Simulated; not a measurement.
Reactions of `CC1=CC1F`.

Program: an electronic-structure code. Geometries: PBE0-D4/def2-TZVP. ΔE: electronic, gas phase. CCSD(T)/CBS adds triple-zeta CCSD(T) − MP2 to the extrapolated MP2 energy (def2 sets, frozen cores). This one scheme is used for every species, atoms too. No spin–orbit coupling; open shells (•) take unrestricted orbitals. Spin–orbit coupling would lower the free atoms: a little for C, F. Each species was taken in one conformer, which may not be the lowest.

(1) Order these by ΔE at CCSD(T)/CBS, lowest first. (Estimate.)
A. `CC1=CC1F` → `C=C/C=C\F`
B. `CC1=CC1F` → `FC1C=C1` + `[CH2]` (triplet)
C. `CC1=CC1F` + `F[SiH2]N[SiH3]` → `C[SiH2]N[SiH2]F` + `FC1C=C1`
D. `CC1=CC1F` + H₂ → `CC1=CC1` + H–F
E. `CC1=CC1F` → 4 C• + F• + 5 H•
F. `CC1=CC1F` + H₂ → `FC1C=C1` + CH₄
G. `CC1=CC1F` + H₂S → `FC1C=C1S` + CH₄
H. `CC1=CC1F` → `C#CCCF`

Largest T1 diagnostic: 0.012, for `C=C/C=C\F`.

Results:

(1) A (-99.4 kJ/mol), D (-69.1 kJ/mol), F (-43.3 kJ/mol), H (-35.2 kJ/mol), C (-23.5 kJ/mol), G (+3.8 kJ/mol), B (+459.8 kJ/mol), E (+4163.3 kJ/mol).

Wall times of runs on species here: PBE0-D4/def2-TZVP vibrational analysis (11 runs), 0.15 s to 2.4 min each. They ran on 2 to 4 threads of various AMD EPYC and Arm Neoverse processors (where recorded), plus one NVIDIA H100 GPU for one of the runs. Some shared hosts and GPUs; development build.
